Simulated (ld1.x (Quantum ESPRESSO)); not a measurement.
## tantalum: TM pseudisation with PBE, fully relativistic reference atom.

Input for ld1.x (Quantum ESPRESSO) 7.5:

```
&input
   title='Ta', zed=73., rel=2, dft='PBE', iswitch=3,
   config='[Xe] 4f14 5d3 6s0 6p0', rel_dist='average',
   nld=5, rlderiv=1.95, eminld=-9.0, emaxld=5.0, deld=0.04
 /
 &inputp
   pseudotype=2, tm=.true., lloc=0,
   nlcc=.true., rcore=0.85,
   file_pseudopw='Ta.UPF', file_wfcaegen='ae.wfc', file_wfcncgen='nc.wfc', file_beta='beta', file_chi='chi'
 /
3
5P  2  1   6.00   0.00  1.40  1.40  0.0
5D  3  2   3.00   0.00  1.65  1.65  0.0
5S  1  0   2.00   0.00  1.80  1.80  0.0
 &test
   configts(1)='5s2 5p6 5d3 6s0 6p0'
 /
```

Command:

```bash
ld1.x < Ta.in > Ta.out
```

The program printed (shortened: banner, matrices, multipoles, cross overlaps and the repeated all-electron block are left out):

```
Program LD1 v.7.5
     --------------------------- All-electron run ----------------------------

     Ta
     dirac relativistic calculation

     atomic number is 73.00
     dft =PBE   lsd =0 sic =0 latt =0  beta=0.20 tr2=1.0E-14
     Exchange-correlation= PBE
                           (   1   4   3   4   0   0   0)
     mesh =1273 r(mesh) = 100.43799 a.u. xmin = -7.00 dx = 0.01250
     1 Ry =  13.60569312 eV, c = 137.03599908

     n l j   nl                  e(Ry)          e(Ha)          e(eV)
     Spin orbit split results
     1 0 0.5 1S 1( 2.00)     -4946.1066     -2473.0533    -67295.2080
     2 0 0.5 2S 1( 2.00)      -850.1576      -425.0788    -11566.9828
     2 1 0.5 2P 1( 2.00)      -812.4474      -406.2237    -11053.9094
     2 1 1.5 2P 1( 4.00)      -719.0800      -359.5400     -9783.5813
     3 0 0.5 3S 1( 2.00)      -195.6256       -97.8128     -2661.6219
     3 1 0.5 3P 1( 2.00)      -178.8876       -89.4438     -2433.8903
     3 1 1.5 3P 1( 4.00)      -158.7870       -79.3935     -2160.4067
     4 0 0.5 4S 1( 2.00)       -40.7944       -20.3972      -555.0366
     4 1 0.5 4P 1( 2.00)       -33.8972       -16.9486      -461.1952
     4 1 1.5 4P 1( 4.00)       -29.2694       -14.6347      -398.2302
     3 2 1.5 3D 1( 4.00)      -130.5685       -65.2843     -1776.4750
     3 2 2.5 3D 1( 6.00)      -126.1910       -63.0955     -1716.9163
     5 0 0.5 5S 1( 2.00)        -6.4951        -3.2476       -88.3708
     5 1 0.5 5P 1( 2.00)        -4.5004        -2.2502       -61.2305
     5 1 1.5 5P 1( 4.00)        -3.8569        -1.9284       -52.4752
     4 2 1.5 4D 1( 4.00)       -17.9475        -8.9738      -244.1882
     4 2 2.5 4D 1( 6.00)       -17.0974        -8.5487      -232.6223
     4 3 2.5 4F 1( 6.00)        -3.0345        -1.5173       -41.2870
     4 3 3.5 4F 1( 8.00)        -2.8888        -1.4444       -39.3046
     5 2 1.5 5D 1( 1.20)        -1.3763        -0.6882       -18.7259
     5 2 2.5 5D 1( 1.80)        -1.3249        -0.6624       -18.0258
     6 0 0.5 6S 1( 0.00)        -1.3543        -0.6772       -18.4265
     6 1 0.5 6P 1( 0.00)        -0.9734        -0.4867       -13.2432
     6 1 1.5 6P 1( 0.00)        -0.9019        -0.4509       -12.2707
     Averaged results
     1 0     1S 1( 2.00)     -4946.1066     -2473.0533    -67295.2080
     2 0     2S 1( 2.00)      -850.1576      -425.0788    -11566.9828
     2 1     2P 1( 6.00)      -750.2024      -375.1012    -10207.0240
     3 0     3S 1( 2.00)      -195.6256       -97.8128     -2661.6219
     3 1     3P 1( 6.00)      -165.4872       -82.7436     -2251.5679
     4 0     4S 1( 2.00)       -40.7944       -20.3972      -555.0366
     4 1     4P 1( 6.00)       -30.8120       -15.4060      -419.2185
     3 2     3D 1(10.00)      -127.9420       -63.9710     -1740.7398
     5 0     5S 1( 2.00)        -6.4951        -3.2476       -88.3708
     5 1     5P 1( 6.00)        -4.0714        -2.0357       -55.3936
     4 2     4D 1(10.00)       -17.4375        -8.7187      -237.2487
     4 3     4F 1(14.00)        -2.9513        -1.4756       -40.1542
     5 2     5D 1( 3.00)        -1.3455        -0.6727       -18.3058
     6 0     6S 1( 0.00)        -1.3543        -0.6772       -18.4265
     6 1     6P 1( 0.00)        -0.9257        -0.4629       -12.5949

     final scf error:  2.1E-15 reached in  27 iterations

     Etot =  -31250.079822 Ry,  -15625.039911 Ha, -425178.996123 eV

     Ekin =   35088.737251 Ry,   17544.368626 Ha,  477406.591114 eV
     Encl =  -77869.363949 Ry,  -38934.681974 Ha,-1059466.669571 eV
     Eh   =   12164.498005 Ry,    6082.249002 Ha,  165506.426845 eV
     Exc  =    -633.951129 Ry,    -316.975564 Ha,   -8625.344511 eV

     normalization and overlap integrals

     s(1S/1S) =  1.000000  <r> =   0.0187  <r2> =    0.0005  r(max) =   0.0116
     s(2S/2S) =  1.000000  <r> =   0.0783  <r2> =    0.0073  r(max) =   0.0670
     s(2P/2P) =  1.000000  <r> =   0.0649  <r2> =    0.0052  r(max) =   0.0503
     s(2P/2P) =  1.000000  <r> =   0.0727  <r2> =    0.0064  r(max) =   0.0570
     s(3S/3S) =  1.000000  <r> =   0.2043  <r2> =    0.0478  r(max) =   0.1891
     s(3P/3P) =  1.000000  <r> =   0.1942  <r2> =    0.0440  r(max) =   0.1776
     s(3P/3P) =  1.000000  <r> =   0.2088  <r2> =    0.0506  r(max) =   0.1915
     s(4S/4S) =  1.000000  <r> =   0.4586  <r2> =    0.2377  r(max) =   0.4315
     s(4P/4P) =  1.000000  <r> =   0.4644  <r2> =    0.2458  r(max) =   0.4315
     s(4P/4P) =  1.000000  <r> =   0.4975  <r2> =    0.2818  r(max) =   0.4593
     s(3D/3D) =  1.000000  <r> =   0.1829  <r2> =    0.0393  r(max) =   0.1491
     s(3D/3D) =  1.000000  <r> =   0.1874  <r2> =    0.0411  r(max) =   0.1529
     s(5S/5S) =  1.000000  <r> =   1.1012  <r2> =    1.3639  r(max) =   0.9847
     s(5P/5P) =  1.000000  <r> =   1.2192  <r2> =    1.6858  r(max) =   1.0613
     s(5P/5P) =  1.000000  <r> =   1.3238  <r2> =    1.9886  r(max) =   1.1584
     s(4D/4D) =  1.000000  <r> =   0.5165  <r2> =    0.3095  r(max) =   0.4536
     s(4D/4D) =  1.000000  <r> =   0.5279  <r2> =    0.3233  r(max) =   0.4651
     s(4F/4F) =  1.000000  <r> =   0.6337  <r2> =    0.5106  r(max) =   0.4369
     s(4F/4F) =  1.000000  <r> =   0.6445  <r2> =    0.5296  r(max) =   0.4424
     s(5D/5D) =  1.000000  <r> =   1.9538  <r2> =    4.4957  r(max) =   1.5251
     s(5D/5D) =  1.000000  <r> =   2.0140  <r2> =    4.7761  r(max) =   1.5637
     s(6S/6S) =  1.000000  <r> =   2.8959  <r2> =    9.3946  r(max) =   2.5781
     s(6P/6P) =  1.000000  <r> =   3.4635  <r2> =   13.4569  r(max) =   3.0711
     s(6P/6P) =  1.000000  <r> =   3.6965  <r2> =   15.2999  r(max) =   3.3103

     ------------------------ End of All-electron run ------------------------

     --------------------- Generating NC pseudopotential ---------------------

      Generating local pot.: lloc=0, matching radius rcloc =   1.8000

      Computing core charge for nlcc:

       r > 0.86 : true rho core
       r < 0.86 : rho core = a sin(br)/r    a=  36.88  b=   3.08

      Integrated core pseudo-charge :  14.53

     Fully relativistic calculation: |psi|^2

     Wfc 5P LC norm =  0.99967726 SC norm =  0.00032209 missing  0.00000066

     Wfc 5P LC norm =  0.99972420 SC norm =  0.00027188 missing  0.00000392

     Wfc 5D LC norm =  0.99987453 SC norm =  0.00012514 missing  0.00000033

     Wfc 5D LC norm =  0.99988211 SC norm =  0.00010394 missing  0.00001395

      Wfc   5P  rcut= 1.397  Using Troullier-Martins method

      Wfc   5P  rcut= 1.397  Using Troullier-Martins method

      Wfc   5D  rcut= 1.665  Using Troullier-Martins method

      Wfc   5D  rcut= 1.665  Using Troullier-Martins method

     ------------------- End of pseudopotential generation -------------------

     Computing logarithmic derivative in   1.94607
     Computing logarithmic derivative in   1.94607
     Computing the partial wave expansion
       no projector for channel:   0
     R is outside the sphere for l=    1 j= 0.50
     R is outside the sphere for l=    1 j= 1.50
     R is outside the sphere for l=    2 j= 1.50
     R is outside the sphere for l=    2 j= 2.50

     ---------------------- Testing the pseudopotential ----------------------

     Ta
     dirac relativistic calculation

     atomic number is 73.00   valence charge is 13.00
     dft =PBE   lsd =0 sic =0 latt =0  beta=0.20 tr2=1.0E-14
     mesh =1273 r(mesh) = 100.43799 xmin = -7.00 dx = 0.01250

     n l  j  nl             e AE (Ry)       e PS (Ry)    De AE-PS (Ry)
     1 0 0.5 5S   1( 2.00)       -6.49513       -6.49513       -0.00000
     2 1 0.5 5P   1( 2.00)       -4.50036       -4.50036        0.00001
     2 1 1.5 5P   1( 4.00)       -3.85686       -3.85690        0.00005
     3 2 1.5 5D   1( 1.20)       -1.37633       -1.37630       -0.00003
     3 2 2.5 5D   1( 1.80)       -1.32487       -1.32488        0.00001
     2 0 0.5 6S   1( 0.00)       -1.35432       -1.54630        0.19198  !
     3 1 0.5 6P   1( 0.00)       -0.97336       -1.02351        0.05016  !
     3 1 1.5 6P   1( 0.00)       -0.90188       -0.91140        0.00952  !

     eps = 5.3E-15  iter = 21

     Etot =  -31250.079822 Ry,  -15625.039911 Ha, -425178.996123 eV
     Etotps =  -149.795118 Ry,     -74.897559 Ha,   -2038.066402 eV

     Ekin =      33.811658 Ry,      16.905829 Ha,     460.031040 eV
     Encl =    -210.153577 Ry,    -105.076789 Ha,   -2859.285078 eV
     Ehrt =      76.529406 Ry,      38.264703 Ha,    1041.235607 eV
     Ecxc =     -51.412425 Ry,     -25.706213 Ha,    -699.501678 eV
     (Ecc =     -34.139317 Ry,     -17.069659 Ha,    -464.489076 eV)
     Epseu=       1.429821 Ry,       0.714911 Ha,      19.453706 eV

     ---------------------- End of pseudopotential test ----------------------
```

Generation and configuration tests took about 2.8 s on one core of a shared server CPU.

Transferability test of the new file with ld1.x, input:

```
&input
   title='Ta', zed=73., rel=2, dft='PBE', iswitch=2,
   config='[Xe] 4f14 5d3 6s0 6p0', rel_dist='average'
 /
 &test
   file_pseudo='Ta.UPF', nconf=8,
   configts(1)='5s2 5p6 5d3 6s0 6p0',
   configts(2)='5s2 5p6 5d3 6s2 6p0',
   configts(3)='5s2 5p6 5d3 6s1 6p0',
   configts(4)='5s2 5p6 5d2 6s0 6p0',
   configts(5)='5s2 5p6 5d2 6s2 6p1',
   configts(6)='5s1 5p6 5d3 6s2 6p0',
   configts(7)='5s2 5p6 5d4 6s0 6p0',
   configts(8)='5s2 5p6 5d2 6s2 6p0'
 /
```

```bash
ld1.x < Ta.test.in > Ta.test.out
```

Pseudopotential blocks of its output, shortened (energy terms left out; the distinct warnings before each block abridged to one line each):

```
     ---------------------- Testing the pseudopotential ----------------------

     n l  j  nl             e AE (Ry)       e PS (Ry)    De AE-PS (Ry)
     1 0 0.5 5S   1( 2.00)       -6.49513       -6.49513       -0.00000
     2 1 0.5 5P   1( 2.00)       -4.50036       -4.50036        0.00001
     2 1 1.5 5P   1( 4.00)       -3.85686       -3.85690        0.00005
     3 2 1.5 5D   1( 1.20)       -1.37633       -1.37630       -0.00003
     3 2 2.5 5D   1( 1.80)       -1.32487       -1.32488        0.00001
     2 0 0.5 6S   1( 0.00)       -1.35432       -1.54630        0.19198  !
     3 1 0.5 6P   1( 0.00)       -0.97336       -1.02351        0.05016  !
     3 1 1.5 6P   1( 0.00)       -0.90188       -0.91140        0.00952  !

     eps = 5.3E-15  iter = 21

     Etot =  -31250.079822 Ry,  -15625.039911 Ha, -425178.996123 eV
     Etotps =  -149.795118 Ry,     -74.897559 Ha,   -2038.066402 eV

     ---------------------- End of pseudopotential test ----------------------

          ---------------------- Testing the pseudopotential ----------------------

     n l  j  nl             e AE (Ry)       e PS (Ry)    De AE-PS (Ry)
     1 0 0.5 5S   1( 2.00)       -5.35320       -5.21052       -0.14268  !
     2 1 0.5 5P   1( 2.00)       -3.35793       -3.23830       -0.11962  !
     2 1 1.5 5P   1( 4.00)       -2.71489       -2.60494       -0.10995  !
     3 2 1.5 5D   1( 1.20)       -0.29042       -0.22105       -0.06937  !
     3 2 2.5 5D   1( 1.80)       -0.24748       -0.18175       -0.06574  !
     2 0 0.5 6S   1( 2.00)       -0.40025       -0.47592        0.07566  !
     3 1 0.5 6P   1( 0.00)       -0.12604       -0.11803       -0.00801  !
     3 1 1.5 6P   1( 0.00)       -0.09407       -0.07581       -0.01826  !

     eps = 8.2E-15  iter = 21

     Etot =  -31251.802981 Ry,  -15625.901490 Ha, -425202.440895 eV
     Etotps =  -151.767495 Ry,     -75.883747 Ha,   -2064.901963 eV
     dEtot_ae =      -1.723159 Ry
     dEtot_ps =      -1.972377 Ry,   Delta E=       0.249218 Ry

     ---------------------- End of pseudopotential test ----------------------

          ---------------------- Testing the pseudopotential ----------------------

     n l  j  nl             e AE (Ry)       e PS (Ry)    De AE-PS (Ry)
     1 0 0.5 5S   1( 2.00)       -5.88213       -5.79261       -0.08952  !
     2 1 0.5 5P   1( 2.00)       -3.88786       -3.81245       -0.07541  !
     2 1 1.5 5P   1( 4.00)       -3.24540       -3.17609       -0.06931  !
     3 2 1.5 5D   1( 1.20)       -0.79908       -0.75305       -0.04603  !
     3 2 2.5 5D   1( 1.80)       -0.75212       -0.70793       -0.04419  !
     2 0 0.5 6S   1( 1.00)       -0.85395       -0.97400        0.12005  !
     3 1 0.5 6P   1( 0.00)       -0.52405       -0.53453        0.01047  !
     3 1 1.5 6P   1( 0.00)       -0.47184       -0.45790       -0.01393  !

     eps = 7.2E-15  iter = 18

     Etot =  -31251.180338 Ry,  -15625.590169 Ha, -425193.969410 eV
     Etotps =  -151.049297 Ry,     -75.524649 Ha,   -2055.130387 eV
     dEtot_ae =      -1.100516 Ry
     dEtot_ps =      -1.254180 Ry,   Delta E=       0.153663 Ry

     ---------------------- End of pseudopotential test ----------------------

          ---------------------- Testing the pseudopotential ----------------------

     n l  j  nl             e AE (Ry)       e PS (Ry)    De AE-PS (Ry)
     1 0 0.5 5S   1( 2.00)       -7.41117       -7.41744        0.00627  !
     2 1 0.5 5P   1( 2.00)       -5.40361       -5.40962        0.00601  !
     2 1 1.5 5P   1( 4.00)       -4.74752       -4.75295        0.00543  !
     3 2 1.5 5D   1( 0.80)       -2.17536       -2.17838        0.00302
     3 2 2.5 5D   1( 1.20)       -2.11505       -2.11798        0.00293
     2 0 0.5 6S   1( 0.00)       -1.99628       -2.25250        0.25622  !
     3 1 0.5 6P   1( 0.00)       -1.54750       -1.62806        0.08057  !
     3 1 1.5 6P   1( 0.00)       -1.44965       -1.46711        0.01745  !

     eps = 2.1E-15  iter = 14

     Etot =  -31248.345808 Ry,  -15624.172904 Ha, -425155.403668 eV
     Etotps =  -148.059849 Ry,     -74.029925 Ha,   -2014.456872 eV
     dEtot_ae =       1.734013 Ry
     dEtot_ps =       1.735268 Ry,   Delta E=      -0.001255 Ry

     ---------------------- End of pseudopotential test ----------------------

          ---------------------- Testing the pseudopotential ----------------------

     n l  j  nl             e AE (Ry)       e PS (Ry)    De AE-PS (Ry)
     1 0 0.5 5S   1( 2.00)       -5.62248       -5.44627       -0.17621  !
     2 1 0.5 5P   1( 2.00)       -3.61945       -3.47179       -0.14765  !
     2 1 1.5 5P   1( 4.00)       -2.96874       -2.83328       -0.13546  !
     3 2 1.5 5D   1( 0.80)       -0.48126       -0.39361       -0.08764  !
     3 2 2.5 5D   1( 1.20)       -0.43165       -0.34803       -0.08361  !
     2 0 0.5 6S   1( 2.00)       -0.51465       -0.60476        0.09011  !
     3 1 0.5 6P   1( 0.33)       -0.20336       -0.19791       -0.00545  !
     3 1 1.5 6P   1( 0.67)       -0.16061       -0.13939       -0.02123  !

     eps = 3.7E-15  iter = 27

     Etot =  -31251.586379 Ry,  -15625.793189 Ha, -425199.493879 eV
     Etotps =  -151.611757 Ry,     -75.805879 Ha,   -2062.783040 eV
     dEtot_ae =      -1.506557 Ry
     dEtot_ps =      -1.816639 Ry,   Delta E=       0.310082 Ry

     ---------------------- End of pseudopotential test ----------------------

          Warning: n=2, l=0 expected 1 nodes, found 2
     ---------------------- Testing the pseudopotential ----------------------

     n l  j  nl             e AE (Ry)       e PS (Ry)    De AE-PS (Ry)
     1 0 0.5 5S   1( 1.00)       -6.30364       -6.15260       -0.15104  !
     2 1 0.5 5P   1( 2.00)       -4.27624       -4.12468       -0.15156  !
     2 1 1.5 5P   1( 4.00)       -3.60420       -3.45759       -0.14662  !
     3 2 1.5 5D   1( 1.20)       -1.02470       -0.91231       -0.11238  !
     3 2 2.5 5D   1( 1.80)       -0.96676       -0.85767       -0.10908  !
     2 0 0.5 6S   1( 2.00)       -0.95115       -1.08344        0.13229  !
     3 1 0.5 6P   1( 0.00)       -0.58483       -0.58087       -0.00397
     3 1 1.5 6P   1( 0.00)       -0.52242       -0.48670       -0.03572  !

     eps = 4.4E-15  iter = 14

     Etot =  -31245.990584 Ry,  -15622.995292 Ha, -425123.359204 eV
     Etotps =  -146.103915 Ry,     -73.051957 Ha,   -1987.845028 eV
     dEtot_ae =       4.089238 Ry
     dEtot_ps =       3.691203 Ry,   Delta E=       0.398035 Ry

     ---------------------- End of pseudopotential test ----------------------

          ---------------------- Testing the pseudopotential ----------------------

     n l  j  nl             e AE (Ry)       e PS (Ry)    De AE-PS (Ry)
     1 0 0.5 5S   1( 2.00)       -5.71772       -5.71551       -0.00221
     2 1 0.5 5P   1( 2.00)       -3.73032       -3.72801       -0.00231
     2 1 1.5 5P   1( 4.00)       -3.09446       -3.09248       -0.00198
     3 2 1.5 5D   1( 1.60)       -0.69290       -0.69219       -0.00071
     3 2 2.5 5D   1( 2.40)       -0.64998       -0.64940       -0.00058
     2 0 0.5 6S   1( 0.00)       -0.79336       -0.93685        0.14349  !
     3 1 0.5 6P   1( 0.00)       -0.48245       -0.51139        0.02895  !
     3 1 1.5 6P   1( 0.00)       -0.43593       -0.44089        0.00496

     eps = 2.5E-15  iter = 21

     Etot =  -31251.075024 Ry,  -15625.537512 Ha, -425192.536543 eV
     Etotps =  -150.789835 Ry,     -75.394918 Ha,   -2051.600227 eV
     dEtot_ae =      -0.995203 Ry
     dEtot_ps =      -0.994718 Ry,   Delta E=      -0.000485 Ry

     ---------------------- End of pseudopotential test ----------------------

          ---------------------- Testing the pseudopotential ----------------------

     n l  j  nl             e AE (Ry)       e PS (Ry)    De AE-PS (Ry)
     1 0 0.5 5S   1( 2.00)       -6.06860       -5.88199       -0.18661  !
     2 1 0.5 5P   1( 2.00)       -4.06592       -3.90899       -0.15693  !
     2 1 1.5 5P   1( 4.00)       -3.41550       -3.27131       -0.14419  !
     3 2 1.5 5D   1( 0.80)       -0.92021       -0.82319       -0.09702  !
     3 2 2.5 5D   1( 1.20)       -0.86886       -0.77556       -0.09330  !
     2 0 0.5 6S   1( 2.00)       -0.92092       -1.01678        0.09586  !
     3 1 0.5 6P   1( 0.00)       -0.57027       -0.56182       -0.00845  !
     3 1 1.5 6P   1( 0.00)       -0.51155       -0.47818       -0.03336  !

     eps = 6.0E-15  iter = 22

     Etot =  -31251.238297 Ry,  -15625.619149 Ha, -425194.757986 eV
     Etotps =  -151.284682 Ry,     -75.642341 Ha,   -2058.332952 eV
     dEtot_ae =      -1.158476 Ry
     dEtot_ps =      -1.489564 Ry,   Delta E=       0.331088 Ry

     ---------------------- End of pseudopotential test ----------------------
```
